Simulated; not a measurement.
Someone proposes this structure and relaxes it. Cl2H6Si3 (intended: SMILES [SiH3][Si@H](Cl)[SiH2]Cl), torsions set: Cl3-Si2-Si4-Cl5 = 120 deg, H6-Si1-Si2-Cl3 = -60 deg.

```xyz
11

Si     1.3084    -1.3597     0.1217
Si    -0.5739    -0.3839    -0.5751
Cl    -0.5154    -0.1614    -2.6557
Si    -0.7507     1.6247     0.3810
Cl    -2.5125     1.7030     1.5089
H      1.4340    -2.6808    -0.5113
H      1.2600    -1.5171     1.5827
H      2.4589    -0.5219    -0.2472
H     -1.7289    -1.2119    -0.1984
H      0.4079     1.8509     1.2575
H     -0.7878     2.6582    -0.6641
```
Charge 0, spin multiplicity 1.

Calculation: PBE0/def2-TZVP, restricted as run.

After 27 energy evaluations the energy has fallen by 6.36 kcal/mol and the intended bonds are there. The end point (C1): minimum. The set torsions now read -179, -57°.

Final geometry:
```xyz
11

Si     1.2163    -1.5552     0.2933
Si    -0.4803    -0.3113    -0.7378
Cl     0.0562     0.0611    -2.7077
Si    -0.8416     1.7729     0.2694
Cl    -1.3601     1.4398     2.2408
H      1.4423    -2.8106    -0.4692
H      0.8119    -1.8831     1.6857
H      2.4685    -0.7554     0.3151
H     -1.7571    -1.0747    -0.7580
H      0.3914     2.5982     0.2496
H     -1.9475     2.5184    -0.3812
```

Bonds are judged by distance (1.2 times the sum of covalent radii, 1.32 for bridging hydrogen, 1.5 where pieces are held stiffly; atoms across a flat four-ring of two O, N, S or halogen bridges, and doubly bridged s-block atoms, are not joined).
